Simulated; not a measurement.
La II, 56 electrons, occupied as [Xe] 5d2. Method: scalar-relativistic Kohn-Sham, LDA (Slater exchange, Perdew-Wang correlation), spin-unpolarised, spherical densities, point nucleus; computed with a radial shooting solver on a logarithmic mesh with Libxc functionals.

Unscreened Slater integrals over Kohn-Sham orbitals (eV). Empty in this configuration: 4f.

integral,value
"F0(5d,5d)",8.5287
"F2(5d,5d)",4.3513
"F4(5d,5d)",2.8414
"F0(5d,5p)",10.165
"F2(5d,5p)",4.6487
"G1(5d,5p)",5.2426
"G3(5d,5p)",3.2171
"F0(5d,5s)",10.512
"G2(5d,5s)",3.1663
"F0(5d,4d)",11.324
"F2(5d,4d)",2.0119
"F4(5d,4d)",0.80997
"G0(5d,4d)",0.42099
"G2(5d,4d)",0.50179
"G4(5d,4d)",0.41225
"F0(5d,4f)",10.855
"F2(5d,4f)",3.0187
"F4(5d,4f)",1.5591
"G1(5d,4f)",1.8701
"G3(5d,4f)",1.3672
"G5(5d,4f)",1.0083
"F0(5p,5p)",13.514
"F2(5p,5p)",7.2572
"F0(5p,5s)",14.463
"G1(5p,5s)",9.6423
"F0(5p,4d)",16.917
"F2(5p,4d)",4.8468
"G1(5p,4d)",1.3941
"G3(5p,4d)",1.3509
"F0(5p,4f)",15.601
"F2(5p,4f)",5.9909
"G2(5p,4f)",3.6957
"G4(5p,4f)",2.7460
"F0(5s,5s)",15.701
"F0(5s,4d)",19.187
"G2(5s,4d)",2.1698
"F0(5s,4f)",17.378
"G3(5s,4f)",4.0162
"F0(4d,4d)",31.911
"F2(4d,4d)",16.231
"F4(4d,4d)",10.845
"F0(4d,4f)",25.657
"F2(4d,4f)",11.824
"F4(4d,4f)",7.4468
"G1(4d,4f)",13.926
"G3(4d,4f)",8.6163
"G5(4d,4f)",6.0575
"F0(4f,4f)",21.646
"F2(4f,4f)",9.9029
"F4(4f,4f)",6.1399
"F6(4f,4f)",4.3968

Derived for the open shells (J is the average intra-shell exchange parameter used in DFT+U). 5d: Racah B = F2/49 - 5 F4/441 = 0.05659 eV, C = 35 F4/441 = 0.2255 eV, C/B = 3.99, F4/F2 = 0.653, J = (F2 + F4)/14 = 0.5138 eV.

Cost: the calculation behind this took 0.16 s on one thread (processor not recorded).
